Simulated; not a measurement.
Input (BHLYP/def2-TZVPD):

Input:
```yaml
crystal:
  periodic: [false, false, false]
  atoms:
    - {symbol: N, position_ang: [-0.99925183, -0.58404635, 0.01476071]}
    - {symbol: N, position_ang: [0.98020722, -0.61545350, 0.01558941]}
    - {symbol: O, position_ang: [-1.20182693, 0.54398221, -0.01378481]}
    - {symbol: O, position_ang: [1.21849096, 0.50558016, -0.01277155]}
basis:
  gaussian:
    orbitals: def2-TZVPD
hamiltonian:
  xc: {name: BHLYP}
output: {forces: true}
```

End of the output:

```
mean field: 0.53 GiB planned
mean field evaluation 1: about -7066.2237 eV, gradient 2.9e1 eV
mean field evaluation 2: about -7064.6123 eV, gradient 4.3e1 eV
mean field evaluation 4: about -7067.4643 eV, gradient 9.0e-1 eV
mean field evaluation 8: about -7067.5331 eV, gradient 4.5e-2 eV
mean field evaluation 16: about -7067.5331 eV, gradient 2.9e-5 eV
mean field -7067.53314626 eV, -259.7270525792 hartree, gradient 9.0e-6 eV, S^2 0.000000; 0 other end points of the search recorded, 0 dependent functions left out
the calculation of the forces begins
reference -7067.53329242 eV, -259.7270579502 hartree; 15, 15 occupied and 139, 139 virtual orbitals, 800 factors
Total energy: -7067.53329242 eV, -259.7270579502 hartree
Atom 0 at    -0.999252    -0.584046     0.014761 Å, force     0.463233     1.982037    -0.050143 eV/Å
Atom 1 at     0.980207    -0.615453     0.015589 Å, force    -0.400078     1.995734    -0.050504 eV/Å
Atom 2 at    -1.201827     0.543982    -0.013785 Å, force     0.400318    -1.995738     0.050504 eV/Å
Atom 3 at     1.218491     0.505580    -0.012772 Å, force    -0.463473    -1.982033     0.050143 eV/Å
Dipole moment:    -0.000511    -0.032204     0.000815 e Å
```
